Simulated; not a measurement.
U44+, 48 electrons, occupied as [Kr] 4d10 4f2. Calculated with a radial shooting solver on a logarithmic mesh with Libxc functionals: scalar-relativistic Kohn-Sham, r2SCAN, spin-polarised, spherical densities, finite nucleus; open shells are filled with parallel spins first (spin-orbit coupling, left out, can overturn this in heavy ions); meta-GGA in the generalised Kohn-Sham scheme; Fermi nuclear charge, rms radius 5.8571 fm.

Normalised radial functions P(r) = r R(r), r in bohr:

```
   r/bohr * 4s up, o 4s down, + 4f down (the largest magnitude, 2.16, reaches the edge; | marks zero, & curves that meet)
 0.000784                             +  &
0.0008839                             +   &
0.0009966                             +   &
 0.001124                             +   &
 0.001267                             +    &
 0.001429                             +    &
 0.001611                             +    &
 0.001816                             +     &
 0.002048                             +     &
 0.002309                             +     &
 0.002603                             +      &
 0.002935                             +      &
 0.003309                             +      &
 0.003731                             +      &
 0.004207                             +       &
 0.004743                             +       &
 0.005348                             +       &
 0.006029                             +       &
 0.006798                             +      &
 0.007665                             +      &
 0.008642                             +     &
 0.009744                             +    &
  0.01099                             +   &
  0.01239                             +  &
  0.01397                             +&
  0.01575                             &
  0.01775                           & +
  0.02002                         &   +
  0.02257                       &     +
  0.02525                     &       +
  0.02846                   &         +
  0.03209                  &          +
  0.03618                 &           |+
   0.0408                  &          |+
    0.046                   &         |+
  0.05186                      &      |+
  0.05848                          &  | +
  0.06593                             |& +
  0.07434                             |   + &
  0.08382                             |    +     &
   0.0945                             |      +      o*
   0.1066                             |        +       &
   0.1201                             |          +    &
   0.1355                             |            &+
   0.1527                             |      &         +
   0.1722                             &                  +
   0.1942                    &        |                     +
   0.2189            &                |                       +
   0.2468     &                       |                        +
   0.2783  &                          |                       +
   0.3138  &                          |                      +
   0.3538     &                       |                    +
   0.3989          &                  |                +
   0.4497               &             |             +
   0.5071                    &        |         +
   0.5717                        &    |      +
   0.6446                           & |   +
   0.7268                            &| +
   0.8195                             &+
   0.9239                             &
    1.042                             &
```

4s up: eigenvalue -3142.5 eV, 3 radial nodes at r = 0.0155, 0.0642, 0.171 bohr, <r> = 0.304 bohr, 90 % of the charge inside 0.431 bohr. 4s down: eigenvalue -3136.2 eV, 3 radial nodes at r = 0.0155, 0.0642, 0.171 bohr, <r> = 0.304 bohr, 90 % of the charge inside 0.432 bohr. 4f down (empty): eigenvalue -2090.6 eV, 0 radial nodes, <r> = 0.300 bohr, 90 % of the charge inside 0.448 bohr.

Time and hardware: the run behind this took 0.16 s of wall time on one thread (processor not recorded).
